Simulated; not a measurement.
Results of a calculation; reference values are marked as such.
Np3+, 90 electrons, occupied as [Rn] 5f2 6d2 (not the ground configuration). Level of theory: non-relativistic Kohn-Sham, r2SCAN, spin-polarised, spherical densities, point nucleus; open shells are filled with parallel spins first (spin-orbit coupling, left out, can overturn this in heavy ions); meta-GGA in the generalised Kohn-Sham scheme; relativity is left out, which matters for an element this heavy (a radial shooting solver on a logarithmic mesh with Libxc functionals).

Local quantities along the radius. ELF = 1/(1 + alpha^2) is the electron localisation function; alpha = (tau - tau_W)/tau_unif compares the Pauli kinetic energy density with that of the uniform gas (summed over spins); 4 pi r^2 rho is in e/bohr.

| r (bohr) | ELF | alpha | 4 pi r^2 rho |
|---|---|---|---|
| 0.0005381 | 0.999 | 0.02310 | 1.912 |
| 0.0007292 | 0.999 | 0.02423 | 3.389 |
| 0.0009804 | 0.999 | 0.02579 | 5.846 |
| 0.001329 | 0.999 | 0.02814 | 10.06 |
| 0.001801 | 0.999 | 0.03168 | 16.93 |
| 0.002441 | 0.999 | 0.03720 | 27.62 |
| 0.003281 | 0.998 | 0.04597 | 42.72 |
| 0.004447 | 0.996 | 0.06168 | 63.26 |
| 0.006027 | 0.992 | 0.09172 | 86.95 |
| 0.008103 | 0.977 | 0.1532 | 108.0 |
| 0.01098 | 0.917 | 0.3013 | 120.0 |
| 0.01488 | 0.696 | 0.6604 | 118.4 |
| 0.02017 | 0.387 | 1.260 | 112.1 |
| 0.02712 | 0.367 | 1.314 | 121.6 |
| 0.03675 | 0.607 | 0.8054 | 153.0 |
| 0.04981 | 0.702 | 0.6510 | 173.6 |
| 0.06697 | 0.504 | 0.9921 | 158.1 |
| 0.09076 | 0.406 | 1.211 | 150.2 |
| 0.123 | 0.648 | 0.7369 | 168.8 |
| 0.1667 | 0.542 | 0.9197 | 138.8 |
| 0.2241 | 0.344 | 1.381 | 110.2 |
| 0.3038 | 0.694 | 0.6634 | 125.9 |
| 0.4117 | 0.578 | 0.8546 | 80.74 |
| 0.5535 | 0.275 | 1.624 | 41.20 |
| 0.7501 | 0.704 | 0.6492 | 37.50 |
| 1.017 | 0.432 | 1.147 | 20.02 |
| 1.378 | 0.369 | 1.308 | 10.92 |
| 1.852 | 0.717 | 0.6280 | 7.533 |
| 2.511 | 0.511 | 0.9782 | 2.723 |
| 3.402 | 0.099 | 3.013 | 0.4588 |
| 4.574 | 0.007 | 12.25 | 0.03966 |
| 6.2 | 0.000 | 97.81 | 0.001168 |

On this mesh the ELF has minima near r = 0.023, 0.078, 0.22, 0.55, 1.2 bohr, which separate the shells, and maxima near 0.050 (0.70), 0.14 (0.67), 0.35 (0.72), 0.75 (0.70), 1.9 (0.72).

Self-consistent cycle (total energy in hartree, residual of the potential): 1: -26324.98169, 1e+01; 2: -26331.98751, 5e+00; 3: -26333.95129, 1e+00; 4: -26333.95699, 2e-01; 5: -26333.96068, 4e-03; 6: -26333.96069, 5e-03; 7: -26333.96069, 3e-04; 8: -26333.96069, 9e-05; 9: -26333.96069, 2e-06.

The calculation behind this needed 0.25 s of wall time on one thread (processor not recorded).
